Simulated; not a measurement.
A set of 12 reactions (redistribution), with CCSD(T)/CBS values in kJ/mol:

```json
{"reaction": "`OP[SiH3]` + `[SiH3][SiH2][SiH]1[CH2][AlH]1` → `OP[SiH2][SiH3]` + `[SiH3][SiH]1[CH2][AlH]1`", "ΔE": "2.9"}
{"reaction": "`[NH2][Sn][SH]` + `[OH][Y]([F])[Cl]` → `[OH][Sn][SH]` + `[NH2][Y]([F])[Cl]`", "ΔE": "55.4"}
{"reaction": "`O[SiH2]S[SiH2]F` + `[AlH2][SiH2]P` → `O[SiH2][SiH2]P` + `F[SiH2][S][AlH2]`", "ΔE": "-47.0"}
{"reaction": "`C[O][Ga]([NH2])[F]` + `C[O][In]([CH3])[NH2]` → `C[O][Ga]([CH3])[F]` + `C[O][In]([NH2])[NH2]`", "ΔE": "23.0"}
{"reaction": "`OC[SiH2]S` + `O[SiH2]/C=C/[SiH3]` → `OC[SiH2][SiH2]O` + `[SiH3]/C=C\\S`", "ΔE": "115.8"}
{"reaction": "`C#[C][SnH2][CH3]` + `[SiH3]BO[SiH3]` → `[CH3][SnH2][BH][SiH3]` + `C#CO[SiH3]`", "ΔE": "254.8"}
{"reaction": "`OC(F)[SiH](F)F` + `CO[SiH2]S[SiH3]` → `CO[SiH2]S[SiH](F)F` + `OC(F)[SiH3]`", "ΔE": "-2.4"}
{"reaction": "`[SiH3]N[SiH3]` + `BOB(F)S` → `FB(S)O[SiH3]` + `BN[SiH3]`", "ΔE": "-59.1"}
{"reaction": "`OP[SiH3]` + `[SH][GeH]1[CH2][NH]1` → `[SiH3][GeH]1[CH2][NH]1` + `OPS`", "ΔE": "-10.9"}
{"reaction": "`[CH3][Cd][CH3]` + `BC(C)(C)O` → `[CH3][Cd][OH]` + `BC(C)(C)C`", "ΔE": "-54.7"}
{"reaction": "`F[SiH2][SiH](F)Br` + `N[SiH2][SiH2]Cl` → `F[SiH2][SiH2]Cl` + `N[SiH2][SiH](F)Br`", "ΔE": "-4.0"}
{"reaction": "`[F][GaH][SeH]` + `C=[C]([GaH2])[InH2]` → `C=[C]([GaH2])[GaH][F]` + `[SeH][InH2]`", "ΔE": "-35.5"}
```

Computed with an electronic-structure code on PBE0-D4/def2-TZVP structures; ΔE is electronic, products minus reactants. CBS: MP2 limit from def2 TZ/QZ plus the TZ coupled-cluster correction, frozen cores. This one scheme is used for every species. Double bonds are as drawn, so ΔE can hold a change between cis and trans. DFT in def2-TZVPP. B3LYP here is the variant with VWN-RPA as its local correlation; programs differ in this. def2 core potentials past Kr. For Br, Cd, Ga, Ge, In, Se, Sn, Y outer-core shells are correlated without core-valence functions, which leaves a few kJ/mol of doubt a bond. Scalar relativity is left out up to krypton. One conformer a species, not always the lowest. Close contacts that the SMILES don't draw, and that count in the energies: O···B 1.66 Å in `BC(C)(C)O`.

(1) Give the mean, mean absolute and largest difference (level minus CCSD(T)/CBS, kJ/mol) for: r2SCAN-D4, PBE0-D4, B2PLYP, r2SCAN, PBE0, B3LYP, HF/def2-TZVPP, MP2/def2-TZVPP, CCSD/def2-TZVPP, CCSD(T)/def2-TZVPP, SCS-MP2/def2-QZVPP, HF/CBS(def2), MP2/CBS(def2), CCSD/CBS(def2). (Best estimate.)

The largest T1 diagnostic in the set is 0.017, for `[OH][Sn][SH]` (customary mark 0.02).

CCSD(T)/CBS is a level of theory with its own doubt, and the functionals carry their triple-zeta basis error, so these figures describe this set and don't rank the functionals.

Results:

(1) The calculation gave: 
| level | mean | mean absolute | largest |
| --- | --- | --- | --- |
| r2SCAN-D4 | -1.8 | 4.2 | -14.7 |
| PBE0-D4 | -1.7 | 5.2 | -23.2 |
| B2PLYP | 0.4 | 1.7 | 5.9 |
| r2SCAN | -1.7 | 4.2 | 14.3 |
| PBE0 | -1.4 | 5.3 | -21.3 |
| B3LYP | -1.3 | 3.2 | 9.4 |
| HF/def2-TZVPP | 3.1 | 6.9 | 20.6 |
| MP2/def2-TZVPP | 3.1 | 3.5 | 9.0 |
| CCSD/def2-TZVPP | 2.3 | 2.4 | 8.6 |
| CCSD(T)/def2-TZVPP | 2.1 | 2.5 | 8.5 |
| SCS-MP2/def2-QZVPP | 1.8 | 2.8 | 9.6 |
| HF/CBS(def2) | 3.0 | 7.4 | -22.8 |
| MP2/CBS(def2) | 1.0 | 2.1 | 6.1 |
| CCSD/CBS(def2) | 0.2 | 1.4 | -5.1 |

Wall times of runs on species here (5 to 16 atoms): PBE0-D4/def2-TZVPP single point (47 runs), 0.85 to 7.5 s each on 2 to 4 threads, plus one NVIDIA H100 GPU for 2 of the runs; r2SCAN-D4/def2-TZVPP single point (47 runs), 1.2 to 15 s each on 2 to 4 threads, plus one NVIDIA H100 GPU for 2 of the runs; MP2/def2-QZVPP single point (43 runs), 4 to 49 s each on 2 to 4 threads, plus one NVIDIA H100 GPU for 5 of the runs; PBE0-D4/def2-TZVP relaxation (47 runs), 6 s to 3.9 min each on 2 to 4 threads, plus one NVIDIA H100 GPU for 5 of the runs; CCSD(T)/def2-TZVPP single point (47 runs), 6 s to 18 min each on 2 to 4 threads, plus one NVIDIA H100 GPU for 8 of the runs; PBE0-D4/def2-TZVP vibrational analysis (36 runs), 28 s to 6.4 min each on 2 to 4 threads, plus one NVIDIA H100 GPU for 3 of the runs. They ran on various AMD EPYC, Arm Neoverse and Intel Xeon processors (where recorded). Some hosts and some GPUs were shared, and the program was a development build.
